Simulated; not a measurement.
A set of 12 reactions (ligand exchange), with CCSD(T)/CBS values in kJ/mol:

```csv
reaction,ΔE
`CBC[SiH2]C` + `BN[SiH3]` → `BN([SiH3])[SiH2]C` + `CBC`,-33.3
`[SiH3]O[Si]S` + `C[O][Sc]([OH])[Cl]` → `C[O][Sc]([Cl])[O][SiH3]` + `O[Si]S`,-11.9
`BCB` + `N=C([SiH3])S` → `BSC(=N)[SiH3]` + `BC`,-81.0
`O[SiH2]/C=C\[SiH](O)O` + `[SH][GeH3]` → `O[SiH2][S][GeH3]` + `C=C[SiH](O)O`,-72.3
`N=CC[SiH3]` + `N=CCF` → `FC/C=N\[SiH3]` + `CC=N`,-28.6
`B[Si](Cl)(Cl)Cl` + `[OH][Al]([Cl])[Cl]` → `B[O][Al]([Cl])[Cl]` + `Cl[SiH](Cl)Cl`,-153.2
`CO[CH2][AlH][OH]` + `FBS` → `[OH][AlH][S]BF` + `COC`,-153.6
`CO[SiH]([SiH3])S` + `O[SiH](F)[SeH]` → `F[SiH]([SeH])O[SiH3]` + `CO[SiH2]S`,-93.2
`F[SiH2][NH][AlH2]` + `N=C[SeH]` → `[AlH2]/[N]=C\[SeH]` + `N[SiH2]F`,8.4
`CO[BH][ZnH]` + `OCF` → `FC[O][ZnH]` + `BOC`,-97.2
`CBC[SiH2]C` + `OB(O)[TeH]` → `C[SiH2][Te]B(O)O` + `CBC`,-57.9
`CO[CH2][AlH][SiH3]` + `[SiH3]S` → `[SiH3][AlH][S][SiH3]` + `COC`,-156.1
```

Isolated molecules relaxed with PBE0-D4/def2-TZVP; ΔE leaves out vibrations. CCSD(T)/CBS is the MP2 limit (def2-TZVPP, def2-QZVPP) plus CCSD(T) − MP2 in def2-TZVPP, frozen cores. This one scheme is used for every species. Double bonds are as drawn, so ΔE can hold a change between cis and trans. Functionals use def2-TZVPP. B3LYP here is the variant with VWN-RPA as its local correlation; programs differ in this. def2 core potentials past Kr. For Ge, Sc, Se, Te outer-core shells are correlated without core-valence functions, which leaves a few kJ/mol of doubt a bond. Scalar relativity is left out up to krypton. Each species was taken in one conformer, which may not be the lowest. Close contacts that the SMILES don't draw, and that count in the energies: F···Al 2.04 Å in `[OH][AlH][S]BF`.

(1) Give the mean, mean absolute and largest difference (level minus CCSD(T)/CBS, kJ/mol) for: r2SCAN-D4, ωB97X-V, B2PLYP, r2SCAN, PBE0, B3LYP, HF/def2-TZVPP, MP2/def2-TZVPP, SCS-MP2/def2-TZVPP, CCSD(T)/def2-TZVPP, HF/def2-QZVPP, MP2/def2-QZVPP, MP2/CBS(def2), CCSD/CBS(def2). (Best estimate.)

The largest T1 diagnostic in the set is 0.016, for `FC[O][ZnH]` (customary mark 0.02).

CCSD(T)/CBS is a level of theory with its own doubt, and the functionals carry their triple-zeta basis error, so these figures describe this set and don't rank the functionals.

Answers

(1) The calculation gave: 
| level | mean | mean absolute | largest |
| --- | --- | --- | --- |
| r2SCAN-D4 | 1.2 | 3.1 | 9.5 |
| ωB97X-V | 2.3 | 2.7 | 6.7 |
| B2PLYP | -0.4 | 3.6 | -7.8 |
| r2SCAN | 1.2 | 3.0 | -9.4 |
| PBE0 | 4.7 | 5.8 | 19.1 |
| B3LYP | 2.0 | 5.9 | 14.7 |
| HF/def2-TZVPP | -6.7 | 8.9 | -29.5 |
| MP2/def2-TZVPP | -2.4 | 2.8 | -5.8 |
| SCS-MP2/def2-TZVPP | -2.2 | 2.9 | -11.7 |
| CCSD(T)/def2-TZVPP | 1.5 | 1.9 | 5.6 |
| HF/def2-QZVPP | -7.4 | 9.6 | -32.9 |
| MP2/def2-QZVPP | -3.5 | 3.8 | -7.1 |
| MP2/CBS(def2) | -3.9 | 4.2 | -7.5 |
| CCSD/CBS(def2) | -0.4 | 1.3 | -4.7 |

Wall-clock times of runs on species here (5 to 16 atoms): PBE0-D4/def2-TZVPP single point (45 runs), 0.65 to 14 s each on 2 to 4 threads, plus one NVIDIA H100 GPU for 4 of the runs; wB97X-V/def2-TZVPP single point (45 runs), 1.8 to 25 s each on 2 to 4 threads, plus one NVIDIA H100 GPU for 4 of the runs; PBE0-D4/def2-TZVP relaxation (45 runs), 3.8 s to 4.1 min each on 2 to 4 threads, plus one NVIDIA H100 GPU for 5 of the runs; PBE0-D4/def2-TZVP vibrational analysis (37 runs), 15 s to 10 min each on 2 to 4 threads, plus one NVIDIA H100 GPU for 3 of the runs. They ran on various AMD EPYC, Arm Neoverse and Intel Xeon processors (where recorded). Some hosts and some GPUs were shared with other jobs. The program was a development build.
